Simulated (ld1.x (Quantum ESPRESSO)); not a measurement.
## Pseudopotential generation for Ho (Z = 67): TM, LDA (PZ), scalar-relativistic.

Input for ld1.x (Quantum ESPRESSO) 7.5:

```
&input
   title='Ho', zed=67., rel=1, dft='PZ', iswitch=3,
   config='[Xe] 4f11 5d0 6s2 6p0',
   nld=4, rlderiv=3.30, eminld=-6.0, emaxld=5.0, deld=0.02
 /
 &inputp
   pseudotype=2, tm=.true., lloc=2,
   nlcc=.true., new_core_ps=.true., rcore=0.45,
   file_pseudopw='Ho.UPF', file_wfcaegen='ae.wfc', file_wfcncgen='nc.wfc', file_beta='beta', file_chi='chi'
 /
4
5S  1  0   2.00   0.00  1.70  1.70  0.0
5P  2  1   6.00   0.00  2.45  2.45  0.0
4F  4  3  11.00   0.00  0.85  0.85  0.0
5D  3  2   0.00   0.00  3.05  3.05  0.0
 &test
   configts(1)='4f11 5s2 5p6 5d0 6s2 6p0'
 /
```

Command:

```bash
ld1.x < Ho.in > Ho.out
```

The program printed (shortened: banner, matrices, multipoles, cross overlaps and the repeated all-electron block are left out):

```
[... start of the log left out ...]
       r > 0.45 : true rho core
      Core charge pseudized with two Bessel functions
      Integrated core pseudo-charge :  23.23

      Wfc   5S  rcut= 1.683  Using Troullier-Martins method

      Wfc   5P  rcut= 2.448  Using Troullier-Martins method

      Wfc   4F  rcut= 0.857  Using Troullier-Martins method

       Warning: n=2, l=0 expected 1 nodes, found 2
       Setting wfc to zero for this iteration
       (This warning will only be printed once per wavefunction)

     ------------------- End of pseudopotential generation -------------------

     Computing logarithmic derivative in   3.28405

       Warning: n=1, l=0 expected 0 nodes, found 1
       Setting wfc to zero for this iteration
       (This warning will only be printed once per wavefunction)

       Warning: n=4, l=3 expected 0 nodes, found 1
       Setting wfc to zero for this iteration
       (This warning will only be printed once per wavefunction)

       Warning: n=2, l=1 expected 0 nodes, found 1
       Setting wfc to zero for this iteration
       (This warning will only be printed once per wavefunction)

 %%%%%%%%%%%%%%%%%%%%%%%%%%%%%%%%%%%%%%%%%%%%%%%%%%%%%%%%%%%%%%%%%%%%%%%%%%%%%%
     Error in routine run_pseudo (1):
     Errors in PS-KS equation
 %%%%%%%%%%%%%%%%%%%%%%%%%%%%%%%%%%%%%%%%%%%%%%%%%%%%%%%%%%%%%%%%%%%%%%%%%%%%%%

     stopping ...
```

The run stopped because the pseudo-atom solver did not find the valence states with the expected number of nodes, which is the usual sign of a ghost state.

The run took about 0.46 s on one core of a shared server CPU.
